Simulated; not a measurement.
Molecule: CH5O3Si, charge 0, multiplicity 2. It need not be the lowest isomer of its formula. 
Coordinates optimised at B3LYP-D3(BJ)/def2-TZVP:
```
Si
O 1 1.6388
H 2 0.9609 1 117.36
O 1 1.6429 2 108.59 3 -42.90
H 4 0.9606 1 116.68 2 141.88
O 1 1.6507 2 113.94 3 71.99
H 6 0.9602 1 117.79 2 67.19
C 1 1.8300 2 105.11 3 -165.76
H 8 1.0834 1 122.58 2 9.49
H 8 1.0842 9 114.95 1 -177.96
```
Charge 0, spin multiplicity 2.

Computed values are from the program. Valence correlation only, unless marked. UHF or UKS for open shells. No spin-orbit coupling. Non-relativistic. CBS marks a two-point X^-3 extrapolation of the correlation energy; Hartree-Fock from the larger set. [CCSD(T)-MP2]/basis is that difference in the basis named.

Q: What is the atomisation energy De at RI-MP2/CBS(cc-pV(T+d)Z,cc-pV(Q+d)Z)+[CCSD(T)-MP2]/cc-pV(T+d)Z?

A: 3998.7 kJ/mol.

Q: What is the T1 diagnostic at CCSD/cc-pV(T+d)Z?

A: 0.011.

Q: What is the dipole moment at CCSD(T)/aug-cc-pV(D+d)Z?

A: 1.33 D.

Q: What is the total energy at RI-MP2/CBS(cc-pV(T+d)Z,cc-pV(Q+d)Z)+[CCSD(T)-MP2]/cc-pV(T+d)Z?

A: -555.7693 Eh.
